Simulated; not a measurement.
`CN1CBC1`, charge 0, multiplicity 1.

Question: Give a relaxed structure at PBE0-D4/def2-TZVP (the Gaussian-basis code of the program). (Best estimate.)

Answer: Computed: 
```xyz
13

C     1.4485    0.7572   -0.0332
N     0.4998   -0.2921    0.2111
C    -0.3016   -0.7691   -0.9288
B    -1.5399   -0.8078    0.0364
C    -0.6714    0.0250    1.0458
H     2.2290    0.4050   -0.7128
H     0.9835    1.6561   -0.4818
H     1.9262    1.0552    0.9038
H     0.0834   -1.6537   -1.4447
H    -0.4653    0.0155   -1.6949
H    -2.6436   -1.2577    0.0106
H    -0.9666    1.0918    0.9814
H    -0.5819   -0.2254    2.1071
```
Point group Cs.
This is one stationary point; other conformers may exist.

Wall times of runs on this molecule (13 atoms): PBE0-D4/def2-TZVP relaxation, 24 s; PBE0-D4/def2-TZVP vibrational analysis, 2.7 min. They ran on 4 threads (processor not recorded). The program was a development build.
